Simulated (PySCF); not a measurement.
Identify the unknown among the candidates.

All candidates are C6H6N2.

- Rotational structure: rotational constants A, B, C: 10.344, 0.682, 0.657 GHz [PBE0-D3(BJ)/def2-SVP]
- UV, first state: lowest singlet excitation: 7.08 eV (175 nm, f = 0.399) [TDDFT PBE0/def2-SVPD]
- Dipole: 0.00 D [PBE0/def2-SVPD]
- 1H NMR: chemical shifts (computed TMS as zero) by class: 5.71 (2 H), 2.85 (4 H) ppm [GIAO PBE0/pcSseg-1]
- 13C NMR: chemical shifts (computed TMS as zero) by class: 134.7 (2 C), 120.7 (2 C), 23.1 (2 C) ppm [GIAO PBE0/pcSseg-1]
- Polarisability: 79.4 au [PBE0/def2-SVPD]
- XPS: C1s 291.6 (×2), C1s 292.6 (×2), C1s 292.9 (×2), N1s 405.3 (×2) eV [ΔSCF SCAN, pcX-2 on the ionised atom, pcseg-1 elsewhere, spin-free X2C]
- NMR, other nuclei: isotropic shieldings of nuclei other than C and H, by class: -42 (2 N) ppm [GIAO PBE0/pcSseg-1]

Gas-phase values; electronic properties from PySCF, density fitting. Levels stand in brackets. Geometry: PBE0-D3(BJ)/def2-SVP, one conformer, isolated molecule. Each NMR value is the plain mean over a class of atoms that symmetry, rotation or inversion makes alike.

Question: Which candidate is it?
A. `N#CC/C=C/CC#N`
B. `C=C/C=N\C(=C)C#N`
C. `C=Nc1ccccn1`
D. `C#C[C@](C)(C#N)N=C`

Answer: A. It is `N#CC/C=C/CC#N`. Numbering: `[N:1]#[C:2][CH2:3]/[CH:4]=[CH:5]/[CH2:6][C:7]#[N:8]`. Its formula, C6H6N2, gives 5 degrees of unsaturation: 0 rings and 5 π bonds in the structure found. 6 carbons fall into 3 classes; from least to most shielded: alkene CH carbon [C4/C5] (134.7 ppm, 2 C), nitrile carbon [C2/C7] (120.7 ppm, 2 C), sp3 carbon next to a nitrile [C3/C6] (23.1 ppm, 2 C). Hydrogen classes from least to most shielded: 2 H on 2 alkene CH carbons, C4/C5 (5.71 ppm), 4 H on 2 like atoms (sp3 carbon next to a nitrile), C3/C6 (2.85 ppm). The other shieldings belong to: -42 ppm, nitrile nitrogen [N1/N8]. The core levels belong to: C1s 291.6 eV, alkene CH carbon [C4/C5]; C1s 292.6 eV, nitrile carbon [C2/C7]; C1s 292.9 eV, sp3 carbon next to a nitrile [C3/C6]; N1s 405.3 eV, nitrile nitrogen [N1/N8]. The hole state at 292.6 eV has ⟨S²⟩ = 0.82 against 0.75, so that value is less sure. S1 is mainly HOMO→LUMO (weight 0.78); the largest Löwdin shares of the orbital it empties are 0.35 on each of 2 atoms of one kind (alkene CH carbon) and 0.06 on each of 2 atoms of one kind (sp3 carbon next to a nitrile), of the orbital it fills 0.29 on each of 2 atoms of one kind (alkene CH carbon) and 0.06 on each of 2 atoms of one kind (sp3 carbon next to a nitrile). The vanishing dipole is forced by symmetry. The optimised geometry has point group Ci and is an asymmetric top.

The others, at the same levels:
- `C=Nc1ccccn1` fails: it has 6 carbon classes against 3; its computed 13C shifts are 163.4 (1 C), 162.6 (1 C), 153.9 (1 C), 143.7 (1 C), 129.7 (1 C), 128.4 (1 C) ppm, 1H shifts are 9.11 (1 H), 8.57 (1 H), 7.85 (1 H), 7.57 (1 H), 7.52 (1 H), 7.15 (1 H) ppm and lowest singlet excitation is 4.19 eV (296 nm, f = 0.016) (against 7.08 eV).
- `C#C[C@](C)(C#N)N=C` fails: it has 6 carbon classes against 3; its computed 13C shifts are 160.7 (1 C), 119.9 (1 C), 83.3 (1 C), 81.0 (1 C), 57.9 (1 C), 32.8 (1 C) ppm, 1H shifts are 7.95 (1 H), 7.54 (1 H), 2.46 (1 H), 1.78 (3 H) ppm and lowest singlet excitation is 5.14 eV (241 nm, f = 0.001) (against 7.08 eV).
- `C=C/C=N\C(=C)C#N` fails: its computed lowest singlet excitation is 3.81 eV (325 nm, f = 0.064) (against 7.08 eV), static isotropic polarisability is 94.3 au (against 79.4 au) and rotational constant A is 3.481 GHz (against 10.344 GHz).

Each candidate is one conformer, not necessarily the lowest. Dipoles, sizes and rotational constants follow the conformer. The torsions of the flexible species, by atom-mapped SMILES:
- `[N:1]#[C:2][CH2:3]/[CH:4]=[CH:5]/[CH2:6][C:7]#[N:8]`: C2–C3–C4–C5 -119°, C4–C5–C6–C7 120°
- `[CH2:1]=[N:2][c:3]1[cH:4][cH:5][cH:6][cH:7][n:8]1`: C1–N2–C3–C4 -168°
- `[CH:1]#[C:2][C@:3]([CH3:4])([C:5]#[N:6])[N:7]=[CH2:8]`: C2–C3–N7–C8 119°
- `[CH2:1]=[CH:2]/[CH:3]=[N:4]\[C:5](=[CH2:6])[C:7]#[N:8]`: C1–C2–C3–N4 -179°, C3–N4–C5–C6 153°

Time and hardware: 10 timed runs behind this (inputs of 14 atoms) needed 16 s to 7.6 min of wall time each (median 64 s), on one thread (processor not recorded). Among them: PBE0/pcSseg-1 NMR shielding (3 runs), 16 to 35 s each; PBE0-D3(BJ)/def2-SVP geometry optimisation (2 runs), 47 to 84 s each; TDDFT PBE0/def2-SVPD (4 runs), 35 s to 7.6 min each. The times give a sense of scale, and aren't a controlled comparison.
